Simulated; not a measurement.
The aim was a calculation of LaO (SMILES [O]=[La]), doublet, geometry from GFN2-xTB (such geometries of metal compounds can be far from the true shape) (core potentials on La) with HF/def2-SVP.

Here is a job for the program.
Input:
```yaml
crystal:
  periodic: [false, false, false]
  atoms:
    - {symbol: La, position_ang: [-0.00000000, -0.00000000, -0.24883547]}
    - {symbol: O, position_ang: [0.00000000, 0.00000000, 1.77295270]}
basis:
  gaussian:
    orbitals: def2-SVP
hamiltonian:
  xc: hf
magnetization: {spin_polarized: true, initial_magnetization: 1}
kpoints:
  mp_grid: {grid: [1, 1, 1]}
```

What the program printed (banner, timings and long lists left out):

```
Error: invalid value for `basis.gaussian`: such a run doesn't read kpoints; remove what it names
```

What went wrong, and how is it mended?

A plane-wave key was typed in a Gaussian-basis run. The program stops before any SCF cycle: `Error: invalid value for 'basis.gaussian': such a run doesn't read kpoints; remove what it names`. Mend: drop it.
```diff
 magnetization: {spin_polarized: true, initial_magnetization: 1}
-kpoints:
-  mp_grid: {grid: [1, 1, 1]}
```
The mended run converges to -105.93444 Eh.
